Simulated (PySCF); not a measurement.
C4H9O (SMILES CCC[CH]O), doublet, geometry from GFN2-xTB. Base run: MP2/STO-3G in PySCF.

Input for PySCF:
```python
from pyscf import gto, scf, mp

mol = gto.M(
    atom='''
C     2.39287864   -0.22825278   -0.04182520
C     0.94472545   -0.38108691   -0.48518080
C     0.02179908    0.62178197    0.24243653
C    -1.39310057    0.50801669   -0.17086519
O    -2.15903748   -0.41259035    0.50925971
H     3.02825774   -0.94199644   -0.56186957
H     2.75476879    0.77485085   -0.25788138
H     2.48460822   -0.40246123    1.02792542
H     0.59718513   -1.39334774   -0.27242075
H     0.86967313   -0.21746926   -1.56246987
H     0.08492459    0.43710470    1.31592344
H     0.38065397    1.63339610    0.03535177
H    -1.69534850    0.76633321   -1.17424414
H    -3.03023866   -0.47844112    0.10821545
''',
    basis='sto-3g',
    spin=1,
    verbose=4,
)

mf = scf.UHF(mol)
mf.kernel()

pt = mp.MP2(mf)
pt.kernel()
print('E(MP2) = %.10f' % pt.e_tot)
```

The base run was repeated with changes; each row names its change, and settings that it needs were set with it.

```json
[
 {"change": "base", "ΔE vs base (kcal/mol)": "0.000", "SCF-reference <S^2>": "0.761", "SCF cycles": "12", "SCF-reference dipole (D)": "1.28", "outcome": "converged"},
 {"change": "charge = 1; multiplicity = 3", "ΔE vs base (kcal/mol)": "-", "SCF-reference <S^2>": "-", "SCF cycles": "50", "SCF-reference dipole (D)": "-", "outcome": "not converged"},
 {"change": "charge = 0; multiplicity = 4", "ΔE vs base (kcal/mol)": "270.3", "SCF-reference <S^2>": "3.773", "SCF cycles": "20", "SCF-reference dipole (D)": "0.12", "outcome": "converged"},
 {"change": "charge = 0; multiplicity = 6", "ΔE vs base (kcal/mol)": "593.2", "SCF-reference <S^2>": "8.760", "SCF cycles": "19", "SCF-reference dipole (D)": "1.37", "outcome": "converged"},
 {"change": "charge = 1; multiplicity = 1", "ΔE vs base (kcal/mol)": "___", "SCF-reference <S^2>": "0.000", "SCF cycles": "10", "SCF-reference dipole (D)": "-", "outcome": "converged"},
 {"change": "charge = -1; multiplicity = 1", "ΔE vs base (kcal/mol)": "179.9", "SCF-reference <S^2>": "0.000", "SCF cycles": "9", "SCF-reference dipole (D)": "-", "outcome": "converged"},
 {"change": "charge = 2; multiplicity = 2", "ΔE vs base (kcal/mol)": "-", "SCF-reference <S^2>": "-", "SCF cycles": "50", "SCF-reference dipole (D)": "-", "outcome": "not converged"}
]
```

Q: Some entries are withheld; supply them.

A: 
- charge = 1; multiplicity = 1, ΔE vs base (kcal/mol): 93.8

Open shells are given as the SCF converged; they aren't shown to be the lowest states, and a large step between rows can be another state.

All states are at the same geometry, so the differences are vertical. Another spin state of an ion may lie lower. Anions depend strongly on diffuse functions, and one that lies above the neutral species isn't bound at this level. A row whose <S^2> is well above S(S+1) is a mixture of spin states.
